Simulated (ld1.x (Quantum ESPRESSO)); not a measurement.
# Building the RRKJ potential for manganese (Mn) (PBE, scalar-relativistic).

manganese, norm-conserving RRKJ (Kleinman–Bylander form), made with ld1.x (Quantum ESPRESSO) 7.5 (PBE, scalar-relativistic). Core [Ne] 3s2, reference 3p6 3d5 4s2 4p0. Waves: 4s (bound): rc 2.00 bohr; 3p (bound): rc 1.50 bohr; 3d (bound): rc 0.90 bohr. Local part: all-electron potential smoothed inside 1.25 bohr (lloc = -1). Core correction: none. rho0 = 0.02.

Problem. Is a potential produced?

Solution. No. ld1.x (Quantum ESPRESSO) 7.5 stopped with "compute_chi: n is too large": the Bessel-function wave could not be built (negative determinant in compute_phi), and the routine for χ then failed on it.

Run time: the run behind this lasted 0.09 s of wall time on one thread (processor not recorded).
